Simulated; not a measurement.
Isolated molecules relaxed with PBE0-D4/def2-TZVP; ΔE leaves out vibrations. CBS: MP2 limit from def2 TZ/QZ plus the TZ coupled-cluster correction, frozen cores. Functionals use def2-TZVPP. B3LYP here is the variant with VWN-RPA as its local correlation; programs differ in this. Each species was taken in one conformer, which may not be the lowest.

`CC[CH](F)[AlH2]` + `BCO[SiH3]` → `BCO[SiH2][AlH2]` + `CCCF`  (formal exchange of groups at the Al–C bond)

| level | ΔE (kJ/mol) | difference from CCSD(T)/CBS |
| --- | --- | --- |
| PBE-D4 | -31.0 | -10.4 |
| r2SCAN-D4 | -23.8 | -3.2 |
| PBE0-D4 | -31.3 | -10.7 |
| ωB97X-V | -21.1 | -0.5 |
| ωB97M-V | -13.5 | 7.1 |
| B2PLYP | -17.3 | 3.3 |
| PBE0 | -30.7 | -10.1 |
| B3LYP | -19.2 | 1.4 |
| HF/def2-TZVPP | -19.6 | 1.0 |
| SCS-MP2/def2-TZVPP | -14.7 | 5.9 |
| CCSD/def2-TZVPP | -22.0 | -1.4 |
| CCSD(T)/def2-TZVPP | -21.9 | -1.3 |
| MP2/def2-QZVPP | -13.9 | 6.7 |
| SCS-MP2/def2-QZVPP | -13.9 | 6.7 |
| HF/CBS(def2) | -18.9 | 1.7 |
| CCSD/CBS(def2) | -20.6 | 0.0 |
| CCSD(T)/CBS | -20.6 | 0 |

Largest T1 diagnostic among the species: 0.012.

CCSD(T)/CBS has its own doubt, a few kJ/mol and more with outer-core shells, so smaller differences from it don't rank the levels.

Wall-clock times of runs on species here (11 to 13 atoms): PBE-D4/def2-TZVPP single point (4 runs), 1.7 to 3.3 s each; CCSD(T)/def2-TZVPP single point (4 runs), 36 s to 3.8 min each. They ran on 2 to 4 threads of various Arm Neoverse and Intel Xeon processors. The hosts were shared, and the program was a development build.
